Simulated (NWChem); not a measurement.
|  | SMILES | formula | geometry optimised at |
|---|---|---|---|
| A | [Cl][Be][SeH] | BeHSeCl | PBE0/def2-SVP |
| B | BrCl | BrCl | PBE0/def2-SVP |
| C | [SeH][Mg][Cl] | MgHSeCl | PBE0/def2-SVP |
| D | [Cl][Tl] | TlCl | PBE0/def2-SVP |

Task: Rank by lowest singlet excitation energy, lowest first, as NWChem gives it at PBE0/def2-SVPD, TDA; def2 core potentials past Kr. Flexible species stand in one conformer each, which need not be the lowest.

Result: B (3.03 eV), C (4.18 eV), D (4.70 eV), A (5.00 eV)
